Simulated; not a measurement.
All-electron atom: Pu0.3+ in [Xe] 4f14 5d10 5f6 6s(up 1, down 0.7) 6p6 7s2 (fractional occupations, a model configuration).

All-electron calculation, scalar-relativistic Kohn-Sham, PBE, spin-polarised, spherical densities, point nucleus; open shells are filled with parallel spins first (spin-orbit coupling, left out, can overturn this in heavy ions). Program: a radial shooting solver on a logarithmic mesh with Libxc functionals.

Energy parts (eV):
| part | energy |
|---|---|
| total | -804659.43 |
| kinetic | 956851.72 |
| electron-nucleus | -2046548.93 |
| Hartree | 298398.20 |
| exchange-correlation | -13360.42 |

Orbitals (lengths in bohr, moments of r in powers of bohr):
orbital  occ.  eigenvalue (eV)      <r>       <r^4>      <r^2>
1s up       1        -122413.1  0.01320   1.737e-07  0.0002455
1s down     1        -122413.0  0.01320   1.737e-07  0.0002455
2s up       1        -23077.69  0.05542  0.00002355   0.003660
2s down     1        -23077.67  0.05542  0.00002355   0.003660
2p up       3        -19006.63  0.05200  0.00002199   0.003317
2p down     3        -19006.61  0.05200  0.00002199   0.003317
3s up       1        -5867.894   0.1431   0.0008300    0.02345
3s down     1        -5867.306   0.1430   0.0008299    0.02345
3p up       3        -4744.596   0.1479    0.001009    0.02540
3p down     3        -4743.980   0.1479    0.001009    0.02540
3d up       5        -3806.949   0.1347   0.0007814    0.02119
3d down     5        -3806.468   0.1347   0.0007812    0.02119
4s up       1        -1514.799   0.3091     0.01659     0.1078
4s down     1        -1514.404   0.3091     0.01659     0.1078
4p up       3        -1148.445   0.3340     0.02334     0.1266
4p down     3        -1148.115   0.3341     0.02333     0.1266
4d up       5        -792.4073   0.3462     0.02915     0.1378
4d down     5        -792.0442   0.3462     0.02912     0.1378
4f up       7        -419.1492   0.3405     0.03247     0.1354
4f down     7        -418.5754   0.3404     0.03235     0.1353
5s up       1        -340.7066   0.6398      0.2928     0.4573
5s down     1        -338.7973   0.6382      0.2897     0.4551
5p up       3        -226.6760   0.7222      0.4883     0.5851
5p down     3        -224.1260   0.7198      0.4818     0.5813
5d up       5        -109.9917   0.8451      0.9934     0.8109
5d down     5        -106.7631   0.8416      0.9807     0.8046
5f up       6          -6.0159    1.372       13.83      2.365
5f down     0          -2.6977    1.491       30.10      2.978
6s up       1         -53.2002    1.409       7.064      2.217
6s down   0.7         -49.6428    1.423       7.427      2.264
6p up       3         -26.1016    1.753       18.09      3.462
6p down     3         -23.4015    1.794       20.29      3.636
7s up       1          -5.7992    3.868       437.5      16.88
7s down     1          -5.3274    4.031       519.0      18.34

The highest occupied level is 7s down at -5.327 eV. Summed over all electrons, <r^2> = 91.69 bohr^2, which gives a Langevin (diamagnetic) susceptibility term of -72.6 x 10^-6 cm^3/mol. Spin moment in Bohr magnetons: 6.3.

Timing: the calculation behind this took 0.5 s of wall time on one thread (processor not recorded).
